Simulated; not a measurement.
Two structures of C2H7BO2, singlet, reached by relaxing down either side of one saddle point (PBE0-D4/def2-TZVP). Energies are electronic, without zero-point energy. Computed with an electronic-structure code (basis: def2-TZVPP and def2-QZVPP); correlated methods freeze the cores. Extrapolation: Hartree–Fock as exp(−7.88 √X), correlation as X^−2.97. First:

B1  (-0.662, -0.432, 0.667)
C2  (0.696, 0.145, 0.115)
C3  (0.651, 0.675, -1.312)
H4  (-0.078, 1.482, -1.409)
O5  (-0.792, -0.949, 1.932)
O6  (-1.773, -0.434, -0.120)
H7  (1.461, -0.639, 0.201)
H8  (1.034, 0.936, 0.799)
H9  (0.353, -0.107, -2.013)
H10  (1.622, 1.060, -1.632)
H11  (0.020, -0.923, 2.439)
H12  (-2.531, -0.813, 0.333)
(Å)

Second:

```
atom    x (Å)    y (Å)    z (Å)
  B1  -1.7088   0.2299   1.1493
  C2   1.6684  -0.6863  -0.5552
  C3   1.4037   0.4553  -1.1752
  H4  -2.6618   0.3951   1.8586
  O5  -0.5142   0.7180   1.5419
  O6  -1.8128  -0.4395  -0.0402
  H7   2.6299  -0.8719  -0.0884
  H8   0.9297  -1.4786  -0.4973
  H9   2.1372   1.2518  -1.2412
 H10   0.4402   0.6308  -1.6421
 H11   0.1938   0.5363   0.9062
 H12  -2.7053  -0.7407  -0.2163
```

(1) Which bonds change from the first to the second?

(2) Give the saddle point's structure and its height above each. (Judge from chemistry; the value comes from the calculation.)

T1 diagnostic: at most 0.013.

## Answers

(1) C₂H₇BO₂ ([CH3][CH2][B]([OH])[OH]) → BH₃O₂ ([OH][BH][OH]) + C₂H₄ (C=C); bonds formed: B1–H4; bonds broken: B1–C2, C3–H4.

(2) By the calculation: 3.048 eV above the first and 1.721 eV above the second (CCSD(T) at an estimated basis limit (MP2 extrapolated from triple and quadruple zeta, plus CCSD(T) − MP2 in triple zeta)).
```tsv
atom	x (Å)	y (Å)	z (Å)
B1	-0.5761	0.0332	0.3016
C2	1.1317	-0.4371	-0.1613
C3	0.6979	0.5989	-0.9647
H4	-0.8898	0.9797	-0.4821
O5	-0.5654	0.6230	1.5935
O6	-1.3152	-1.1488	0.0001
H7	1.0725	-1.4568	-0.5135
H8	1.7583	-0.2227	0.6929
H9	0.3191	0.4057	-1.9611
H10	0.9903	1.6223	-0.7621
H11	-0.3680	-0.0367	2.2614
H12	-2.2550	-0.9606	-0.0047
```

Labels in which every atom is bracketed show which atoms are joined, not bond orders.

For scale, one of the runs: CCSD(T)/def2-TZVPP, 253 basis functions (an equivalent command: `dft run in.yaml --threads 4`). The run took 2.9 min on 4 CPU threads (shared host), with 6 GiB of host memory at its peak.
